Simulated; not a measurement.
The numbers below are computed, except where a source is named.
Species: Fr I. Configuration: [Rn] 7s1. Code: a radial shooting solver on a logarithmic mesh with Libxc functionals. Model: scalar-relativistic Kohn-Sham, SOGGA, spin-polarised, spherical densities, finite nucleus; open shells are filled with parallel spins first (spin-orbit coupling, left out, can overturn this in heavy ions); Fermi nuclear charge, rms radius 5.6951 fm.

Radial electron density D(r) = 4 pi r^2 rho(r):

| r (bohr) | D(r) (e/bohr) | spin D(r) |
|---|---|---|
| 0.0009489 | 15.38 | 0.000174 |
| 0.001317 | 23.96 | 0.000268 |
| 0.001829 | 36.37 | 0.000397 |
| 0.002538 | 53.28 | 0.000561 |
| 0.003524 | 74.32 | 0.000737 |
| 0.004892 | 96.98 | 0.000863 |
| 0.006791 | 115.8 | 0.000830 |
| 0.009427 | 123.6 | 0.000522 |
| 0.01309 | 117.8 | -0.0000295 |
| 0.01817 | 109.2 | -0.000422 |
| 0.02522 | 119.8 | 0.0000142 |
| 0.03501 | 152.6 | 0.00115 |
| 0.0486 | 167.2 | 0.00118 |
| 0.06746 | 141.2 | -0.000134 |
| 0.09365 | 138.0 | 0.00118 |
| 0.13 | 159.5 | 0.00220 |
| 0.1805 | 116.8 | -0.0000627 |
| 0.2505 | 97.05 | 0.00464 |
| 0.3478 | 108.4 | 0.000110 |
| 0.4828 | 59.70 | 0.00695 |
| 0.6702 | 34.17 | 0.00635 |
| 0.9303 | 24.90 | 0.00122 |
| 1.291 | 11.71 | 0.0357 |
| 1.793 | 6.517 | -0.00779 |
| 2.489 | 3.269 | 0.0172 |
| 3.455 | 0.9802 | 0.177 |
| 4.796 | 0.3213 | 0.236 |
| 6.658 | 0.1379 | 0.135 |
| 9.242 | 0.03121 | 0.0312 |
| 12.83 | 0.002585 | 0.00259 |

D(r) has 4 maxima, at r = 0.00958, 0.0459, 0.127, 0.321 bohr, and minima at 0.0189, 0.0811, 0.228 bohr, inside which lie 1.86, 10.91, 30.04 electrons.

The run behind this needed 0.29 s on one thread (processor not recorded).
